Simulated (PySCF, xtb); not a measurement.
C₃H₆OSi, SMILES C1=C[SiH2]CO1. The values are those of a single conformer.

Harmonic wavenumbers (cm⁻¹) from GFN2-xTB run with xtb 6.7.1 at its own minimum, in rising order: 137, 371, 459, 486, 503, 626, 659, 731, 757, 759, 803, 849, 883, 959, 1053, 1174, 1179, 1248, 1300, 1472, 1596, 2228, 2247, 2945, 2968, 3057, 3138.

**Question.** What does PBE-D3(BJ)/def2-SVP (PySCF 2.14.0) give at its own minimum? (The exact figures need the calculation; the answer reports its results.)

**Answer.** 121, 380, 471, 482, 626, 627, 705, 717, 732, 789, 847, 893, 926, 951, 1007, 1150, 1173, 1253, 1293, 1395, 1582, 2140, 2146, 2994, 3049, 3107, 3174. Paired by order, the mean absolute difference is 37 cm⁻¹ and the zero-point energies are 49.4 and 49.6 kcal/mol.
